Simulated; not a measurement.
One start relaxed at several levels (unnamed code in def2-TZVP; the program runs unrestricted): Al(Me)(OSiH3), multiplicity 2.

```xyz
10

Al     0.0940    -0.0087     1.1382
C     -1.4649     1.1734     1.7106
H     -1.9993     0.6789     2.5375
H     -2.2113     1.3833     0.9533
H     -1.1035     2.1355     2.1416
O      0.7391    -0.5530    -0.3491
Si     1.3717    -1.0883    -1.7626
H      0.3150    -1.7832    -2.4966
H      2.4535    -2.0121    -1.4405
H      1.8056     0.0741    -2.4324
```
Charge 0, spin multiplicity 2.

Bonds are judged by distance (1.2 times the sum of covalent radii, 1.32 for bridging hydrogen, 1.5 where pieces are held stiffly; atoms across a flat four-ring of two O, N, S or halogen bridges, and doubly bridged s-block atoms, are not joined).

The multiplicity alone is fixed; the levels may sit in different spatial states.

```json
[
 {"level": "PBE", "first stationary point": "minimum", "lowering from it (kcal/mol)": "0.0", "final structure": "same bonds, bent, 116°", "point group": "Cs", "Al–C bonds (Å)": "1.983", "Al–O bonds (Å)": "1.716", "O–Si bonds (Å)": "1.644", "lowest mode (cm⁻¹)": "32", "rough cost (core-s, shared machine)": "800"},
 {"level": "r2SCAN", "first stationary point": "minimum", "lowering from it (kcal/mol)": "0.0", "final structure": "same bonds, bent, 116°", "point group": "Cs", "Al–C bonds (Å)": "1.967", "Al–O bonds (Å)": "1.700", "O–Si bonds (Å)": "1.628", "lowest mode (cm⁻¹)": "32", "rough cost (core-s, shared machine)": "1000"},
 {"level": "B3LYP (VWN5)", "first stationary point": "minimum", "lowering from it (kcal/mol)": "0.0", "final structure": "same bonds, bent, 117°", "point group": "Cs", "Al–C bonds (Å)": "1.980", "Al–O bonds (Å)": "1.702", "O–Si bonds (Å)": "1.630", "lowest mode (cm⁻¹)": "23", "rough cost (core-s, shared machine)": "900"},
 {"level": "PBE0", "first stationary point": "minimum", "lowering from it (kcal/mol)": "0.0", "final structure": "same bonds, bent, 117°", "point group": "Cs", "Al–C bonds (Å)": "1.968", "Al–O bonds (Å)": "1.697", "O–Si bonds (Å)": "1.625", "lowest mode (cm⁻¹)": "25", "rough cost (core-s, shared machine)": "700"}
]
```

No other multiplicity that converged ends lower. At the end point <S²> = 0.75.
